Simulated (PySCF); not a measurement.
Ga(H)2(OH)(MeCN) (C2H6GaNO), SMILES CC#N.[OH][GaH2] (of its parts, which are bonded in the computed structure), neutral, multiplicity 1.

Geometry optimised at PBE-D3(BJ)/def2-SVP. The structure was generated by enumeration; whether it is a known compound was not checked.

Calculation: TDA-B3LYP/def2-SVPD (PySCF).

Vertical excitations. The molecule is in vacuum.

```tsv
state	energy (eV)	λ (nm)	f	main pairs
S1	5.42	229	0.003	HOMO→LUMO 97 %
S2	5.50	225	0.003	HOMO−1→LUMO 85 %
S3	5.61	221	0.018	HOMO−1→LUMO+1 66 %, HOMO→LUMO+1 31 %
S4	5.62	221	0.052	HOMO→LUMO+1 55 %, HOMO−1→LUMO+1 33 %, HOMO−1→LUMO 9 %
S5	6.12	202	0.004	HOMO→LUMO+2 98 %
S6	6.18	201	0.006	HOMO−1→LUMO+2 52 %, HOMO−2→LUMO 44 %
S7	6.24	199	0.014	HOMO−1→LUMO+2 37 %, HOMO−2→LUMO+1 32 %, HOMO−2→LUMO 27 %
S8	6.31	197	0.081	HOMO−2→LUMO+1 63 %, HOMO−2→LUMO 24 %
S9	6.84	181	0.004	HOMO−1→LUMO+3 39 %, HOMO−2→LUMO+2 37 %, HOMO→LUMO+3 16 %
S10	6.87	180	0.015	HOMO−2→LUMO+2 61 %, HOMO−1→LUMO+3 30 %
T1	5.32	233	0	HOMO−1→LUMO 49 %, HOMO→LUMO 38 %, HOMO→LUMO+1 8 %
T2	5.36	231	0	HOMO→LUMO 56 %, HOMO→LUMO+1 20 %, HOMO−1→LUMO 20 %
T3	5.37	231	0	HOMO→LUMO+1 64 %, HOMO−1→LUMO 27 %
T4	5.55	224	0	HOMO−1→LUMO+1 97 %
```
Triplets are in the Tamm–Dancoff approximation.
